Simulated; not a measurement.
Values are calculated unless marked as measured or tabulated.
Task: Species: neutral flerovium. Configuration: [Rn] 5f14 6d9 7s2 7p2 7d1 (a chosen configuration; the ground configuration is not known). Level of theory: Dirac Kohn-Sham, PBEsol, spin-unpolarised, spherical densities, finite nucleus; open shells fill j = l - 1/2 first; Fermi nuclear charge, rms radius 6.1 fm (estimated from 0.836 A^(1/3) + 0.57 fm) (a radial shooting solver on a logarithmic mesh with Libxc functionals).

Spin-orbit splittings of the eigenvalues, e(l+1/2) - e(l-1/2), with zeta = 2 splitting/(2l+1) and mean radii in bohr:

shell  occ.  splitting (eV)  zeta (eV)  <r> j=l-1/2  <r> j=l+1/2
2p        6           12010       8004      0.02993      0.04369
3p        6               ?          ?      0.09525       0.1198
3d       10           485.8      194.3       0.1020       0.1086
4p        6           834.3      556.2       0.2170       0.2616
4d       10           132.0      52.80       0.2527       0.2644
4f       14           39.07      11.16       0.2434       0.2488
5p        6           242.3      161.5       0.4436       0.5303
5d       10           33.85      13.54       0.5584       0.5837
5f       14           7.380      2.109       0.6664       0.6822
6p        6           52.90      35.27       0.9386        1.162
6d        9           4.492      1.797        1.464        1.569
7p        2           5.237      3.492        2.525        3.456
7d        1         0.03071    0.01228        9.657        9.990

Estimate the 3p splitting.

Result: 2911 eV (zeta = 1941 eV).

Run time: the calculation behind this took 0.25 s (wall time) on one thread (processor not recorded).
